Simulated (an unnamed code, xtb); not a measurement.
# Two isomers of C4H7FGe

We compare X, `C=C(F)[C](=C)[GeH3]`, a singlet, with Y, `C=C(F)/C=[CH]/[GeH3]`, a singlet. Both are isolated molecules in the gas phase, relaxed with PBE0-D3(BJ)/def2-SVP; the shapes shown needn't be the lowest conformers.

X (Å):

```xyz
13

C    -1.2585   -1.9597    0.4529
C    -1.9388   -0.9106    0.9260
C    -1.3848    0.3069    1.5172
C    -2.1971    1.2843    1.9544
F    -3.2773   -0.9360    0.8723
Ge    0.5510    0.5100    1.6702
H    -1.7875   -2.8160    0.0329
H    -0.1693   -1.9779    0.4786
H    -3.2846    1.1918    1.8783
H    -1.8029    2.2017    2.3992
H     1.1456   -0.6122    2.5402
H     1.2122    0.4535    0.2811
H     0.8149    1.8763    2.3227
```

Y (Å):

```xyz
13

C    -2.2931   -1.9965   -0.3412
C    -2.2265   -1.1389    0.6822
C    -1.0656   -0.3412    1.0510
C    -1.0389    0.5102    2.0896
F    -3.2927   -0.9609    1.4679
Ge    0.5155    1.5606    2.5631
H    -3.2085   -2.5538   -0.5433
H    -1.4252   -2.1436   -0.9836
H    -0.1888   -0.4827    0.4098
H    -1.9493    0.6060    2.6923
H     0.9747    1.2230    3.9940
H     1.6439    1.2383    1.5669
H     0.1845    3.0637    2.5051
```

Energies in hartree; the thermal terms are from GFN2-xTB frequencies at re-optimised GFN2-xTB minima (ideal gas, soft modes damped towards free rotors, one conformer each, 298.15 K, 1 atm) and include the zero-point energy:

|  | X | Y |
| --- | --- | --- |
| E, CCSD(T)/def2-SVP | −2330.864881 | −2330.866042 |
| E, MP2/def2-SVP | −2330.784179 | −2330.785307 |
| E, MP2/def2-TZVPP | −2331.550951 | −2331.551215 |
| zero-point energy | 0.087312 | 0.087387 |
| H(298 K) − E | 0.096234 | 0.096537 |
| G(298 K) − E | 0.054533 | 0.053782 |

Problem. Correct the CCSD(T) difference for the basis set by the MP2 change, then work out ΔE, ΔE₀, ΔH and ΔG for X → Y in kcal/mol (1 Eh = 627.51 kcal/mol) and the equilibrium ratio [Y]/[X].

Solution. 1. Differences Y − X: CCSD(T) −0.001161, MP2 in the small set −0.001128, MP2 in the large set −0.000264 Eh.
2. ΔE = −0.001161 + (−0.000264 − (−0.001128)) = −0.000297 Eh = −0.19 kcal/mol.
3. ΔE₀ = ΔE + ΔZPE = −0.000297 + (+0.000075) Eh = −0.14 kcal/mol.
4. ΔH = ΔE + (+0.000303) Eh = 0.00 kcal/mol.
5. ΔG = ΔE + (−0.000751) Eh = −0.66 kcal/mol, so ΔS = (ΔH − ΔG)/T = +9.3 J/(mol K).
6. kT = 0.9442 mEh, so K = [Y]/[X] = exp(−ΔG/kT) = exp(+1.11) ≈ 3.

The two are too close for this level to say which is favoured. An error of 1 kcal/mol in ΔG would change K by a factor of 5.4. Mirror images and further conformers aren't counted.

As drawn, both hold the same kinds of bond in the same numbers.

Other levels gave ΔE = +0.5 (GFN2-xTB); −2.4 (HF/STO-3G, GFN2-xTB geometries); −0.2 (r2SCAN-D4/def2-SVP, GFN2-xTB geometries); −1.2 (PBE0-D3(BJ)/def2-SVP); −2.5 (HF/def2-SVP); −0.7 (MP2/def2-SVP); −0.7 (CCSD(T)/def2-SVP) kcal/mol. The correlated steps freeze 14 core orbitals; the filled d shell of Ge is correlated, in a basis made for valence electrons. Programs: unnamed code, xtb 6.7.1.

Wall-clock times with 13 atoms in the input: unnamed code (10 runs), 0.92 s to 4.3 min each. They ran on 2 threads of AMD EPYC (Zen 3). The hosts were shared, and the unnamed code was a development build.
